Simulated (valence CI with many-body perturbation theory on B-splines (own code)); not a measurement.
E1 line list for Rn LXXIII

Calculated by configuration interaction combined with many-body perturbation theory (CI+MBPT): four valence electrons over a frozen Dirac-Fock core [Ne], a basis of 11 s, 11 p, 9 d, 7 f, 5 g, 2 h, 1 i functions for each j, with the one-electron correlation potential Σ1, the two-electron term Σ2, the three-electron term Σ3, Breit, model QED; selected CI, second order for the rest (own B-spline code, finite nucleus).

No measured spectrum was set against this ion. As an estimate, large intervals hold to a few tenths of a per cent, small ones and those within an open d or f shell to about a per cent.

Lines 201 to 250 of 259 in falling wavelength, among levels below 18264 × 10³ cm⁻¹, chosen from the strongest by gf and those to the six lowest levels. Wavelengths and rates use the calculated energies. Electric multipoles are in the length gauge, E1 and E2 with the static RPA response of the core. Weak lines are less certain than strong ones. Lines between different terms over intervals too small for the method are left out, as are lines whose strength nearly cancels. The highest levels of a list are the least certain.

Levels are named by their leading jj configuration (3d3/2^4 stands for four electrons in 3d with j = 3/2), which in mixed levels can hold well under half, so a name can repeat and another be missing. Letters in brackets count levels of one name in rising energy.

| λ vac (nm) | Upper | Lower | A (s⁻¹) | log gf | Branch % |
| --- | --- | --- | --- | --- | --- |
| 1.137 | (3s 3p1/2 3p3/2 3d5/2) J=2 [b] | (3s^2 3p1/2 3d3/2) J=1 | 3.27e+11 | -1.50 | 12.2 |
| 1.131 | (3s^2 3d3/2^2) J=2 | (3s 3p1/2^2 3p3/2) J=1 | 3.88e+08 | -4.43 | 0.0 |
| 1.112 | (3s 3p1/2 3p3/2 3d5/2) J=2 [a] | (3s^2 3p1/2 3d3/2) J=2 | 1.93e+10 | -2.75 | 1.2 |
| 1.101 | (3s 3p1/2 3p3/2 3d5/2) J=3 [a] | (3s^2 3p1/2 3d3/2) J=2 | 1.11e+09 | -3.85 | 0.1 |
| 1.100 | (3s^2 3d3/2^2) J=0 | (3s 3p1/2^2 3p3/2) J=1 | 1.96e+11 | -2.45 | 0.7 |
| 1.100 | (3s^2 3d3/2^2) J=2 | (3s 3p1/2^2 3p3/2) J=2 | 6.68e+10 | -2.22 | 0.3 |
| 1.094 | (3s 3p1/2 3p3/2 3d5/2) J=2 [a] | (3s 3p1/2^2 3p3/2) J=1 | 3.55e+10 | -2.50 | 2.3 |
| 1.089 | (3s 3p1/2 3p3/2 3d5/2) J=3 [b] | (3s^2 3p1/2 3d3/2) J=2 | 1.99e+09 | -3.61 | 0.1 |
| 1.087 | (3s 3p1/2 3p3/2 3d5/2) J=1 [a] | (3s^2 3p1/2 3d3/2) J=2 | 4.31e+10 | -2.64 | 4.1 |
| 1.080 | (3s 3p1/2 3p3/2 3d5/2) J=2 [b] | (3s^2 3p1/2 3d3/2) J=2 | 2.66e+11 | -1.63 | 9.9 |
| 1.072 | (3s 3p1/2 3p3/2 3d5/2) J=3 [c] | (3s^2 3p1/2 3d3/2) J=2 | 4.48e+09 | -3.27 | 0.1 |
| 1.070 | (3s 3p1/2 3p3/2 3d5/2) J=1 [a] | (3s 3p1/2^2 3p3/2) J=1 | 2.98e+11 | -1.81 | 28.6 |
| 1.065 | (3s 3p1/2 3p3/2 3d5/2) J=2 [a] | (3s 3p1/2^2 3p3/2) J=2 | 1.59e+11 | -1.87 | 10.3 |
| 1.063 | (3s 3p1/2 3p3/2 3d5/2) J=2 [b] | (3s 3p1/2^2 3p3/2) J=1 | 1.25e+11 | -1.97 | 4.7 |
| 1.055 | (3s 3p1/2 3p3/2 3d5/2) J=3 [a] | (3s 3p1/2^2 3p3/2) J=2 | 1.10e+11 | -1.89 | 11.5 |
| 1.053 | (3s 3p1/2 3p3/2 3d5/2) J=1 [c] | (3s^2 3p1/2 3d3/2) J=2 | 6.61e+09 | -3.48 | 0.3 |
| 1.051 | (3s 3p1/2 3p3/2 3d5/2) J=3 [d] | (3s^2 3p1/2 3d3/2) J=2 | 1.34e+08 | -4.81 | 0.0 |
| 1.051 | (3s^2 3p3/2 3d5/2) J=2 | (3s^2 3p1/2 3p3/2) J=2 | 6.05e+10 | -2.30 | 13.1 |
| 1.051 | (3s 3p1/2 3p3/2 3d5/2) J=2 [c] | (3s^2 3p1/2 3d3/2) J=2 | 6.23e+09 | -3.29 | 0.2 |
| 1.050 | (3s 3p1/2 3p3/2 3d5/2) J=1 [b] | (3s 3p1/2^2 3p3/2) J=1 | 5.48e+10 | -2.57 | 1.9 |
| 1.044 | (3s 3p1/2 3p3/2 3d5/2) J=3 [b] | (3s 3p1/2^2 3p3/2) J=2 | 1.81e+10 | -2.68 | 1.1 |
| 1.042 | (3s 3p1/2 3p3/2 3d5/2) J=1 [a] | (3s 3p1/2^2 3p3/2) J=2 | 6.40e+09 | -3.50 | 0.6 |
| 1.042 | (3s^2 3p3/2 3d5/2) J=2 | (3s^2 3p1/2 3p3/2) J=1 | 1.14e+09 | -4.03 | 0.2 |
| 1.041 | (3s 3p1/2 3p3/2 3d5/2) J=2 [d] | (3s^2 3p1/2 3d3/2) J=2 | 2.01e+09 | -3.79 | 0.0 |
| 1.037 | (3s 3p1/2 3p3/2 3d5/2) J=1 [c] | (3s 3p1/2^2 3p3/2) J=1 | 8.76e+09 | -3.37 | 0.4 |
| 1.036 | (3s 3p1/2 3p3/2 3d5/2) J=2 [b] | (3s 3p1/2^2 3p3/2) J=2 | 2.04e+11 | -1.78 | 7.6 |
| 1.035 | (3s 3p1/2 3p3/2 3d5/2) J=2 [c] | (3s 3p1/2^2 3p3/2) J=1 | 6.62e+10 | -2.27 | 2.1 |
| 1.034 | (3s 3p1/2 3p3/2 3d5/2) J=0 | (3s 3p1/2^2 3p3/2) J=1 | 8.51e+11 | -1.87 | 32.2 |
| 1.029 | (3s 3p1/2 3p3/2 3d5/2) J=3 [c] | (3s 3p1/2^2 3p3/2) J=2 | 2.19e+11 | -1.61 | 3.3 |
| 1.026 | (3s 3p1/2 3p3/2 3d5/2) J=2 [d] | (3s 3p1/2^2 3p3/2) J=1 | 6.34e+10 | -2.30 | 0.6 |
| 1.023 | (3s 3p1/2 3p3/2 3d5/2) J=1 [b] | (3s 3p1/2^2 3p3/2) J=2 | 9.92e+10 | -2.33 | 3.5 |
| 1.019 | (3s^2 3p3/2 3d5/2) J=1 | (3s^2 3p1/2 3p3/2) J=2 | 9.45e+10 | -2.36 | 10.6 |
| 1.011 | (3s^2 3d3/2 3d5/2) J=3 | (3s^2 3p1/2 3d3/2) J=2 | 3.75e+08 | -4.40 | 0.0 |
| 1.011 | (3s 3p1/2 3p3/2 3d5/2) J=1 [c] | (3s 3p1/2^2 3p3/2) J=2 | 1.46e+10 | -3.17 | 0.7 |
| 1.010 | (3s 3p1/2 3p3/2 3d5/2) J=3 [d] | (3s 3p1/2^2 3p3/2) J=2 | 3.40e+09 | -3.44 | 0.1 |
| 1.010 | (3s^2 3p3/2 3d5/2) J=1 | (3s^2 3p1/2 3p3/2) J=1 | 7.57e+09 | -3.46 | 0.9 |
| 1.009 | (3s 3p1/2 3p3/2 3d5/2) J=2 [c] | (3s 3p1/2^2 3p3/2) J=2 | 2.40e+10 | -2.74 | 0.8 |
| 1.001 | (3s^2 3d3/2 3d5/2) J=2 | (3s^2 3p1/2 3d3/2) J=2 | 2.38e+10 | -2.75 | 0.2 |
| 1.000 | (3s 3p1/2 3p3/2 3d5/2) J=2 [d] | (3s 3p1/2^2 3p3/2) J=2 | 1.18e+11 | -2.05 | 1.1 |
| 0.9963 | (3s^2 3d3/2 3d5/2) J=1 | (3s^2 3p1/2 3d3/2) J=2 | 1.74e+09 | -4.11 | 0.0 |
| 0.9862 | (3s^2 3d3/2 3d5/2) J=2 | (3s 3p1/2^2 3p3/2) J=1 | 5.21e+09 | -3.42 | 0.0 |
| 0.9820 | (3s^2 3d3/2 3d5/2) J=1 | (3s 3p1/2^2 3p3/2) J=1 | 1.13e+09 | -4.31 | 0.0 |
| 0.9720 | (3s^2 3d3/2 3d5/2) J=3 | (3s 3p1/2^2 3p3/2) J=2 | 1.79e+10 | -2.75 | 0.1 |
| 0.9627 | (3s^2 3d3/2 3d5/2) J=2 | (3s 3p1/2^2 3p3/2) J=2 | 1.55e+08 | -4.97 | 0.0 |
| 0.9587 | (3s^2 3d3/2 3d5/2) J=1 | (3s 3p1/2^2 3p3/2) J=2 | 2.89e+10 | -2.92 | 0.2 |
| 0.8583 | (3p1/2^2 3p3/2 3d3/2) J=2 | (3s^2 3p1/2 3p3/2) J=2 | 8.67e+07 | -5.32 | 0.0 |
| 0.8519 | (3p1/2^2 3p3/2 3d3/2) J=2 | (3s^2 3p1/2 3p3/2) J=1 | 2.25e+09 | -3.91 | 0.3 |
| 0.8436 | (3p1/2^2 3p3/2 3d3/2) J=3 | (3s^2 3p1/2 3p3/2) J=2 | 4.67e+09 | -3.46 | 0.2 |
| 0.8430 | (3p1/2^2 3p3/2 3d3/2) J=1 | (3s^2 3p1/2 3p3/2) J=2 | 2.05e+07 | -6.18 | 0.0 |
| 0.8423 | (3s 3p1/2 3d3/2^2) J=2 | (3s^2 3p1/2 3p3/2) J=2 | 4.06e+08 | -4.67 | 0.0 |

How does gf follow from A for the line at 0.9862 nm?

gf = 1.4992 × (2J+1)_upper × A / σ², with σ = 10139798 cm⁻¹ and 2J+1 = 5: gf = 0.000380.

The run behind this needed 3.4 min of wall time on one thread of Arm Neoverse V1. The host was shared with other jobs.
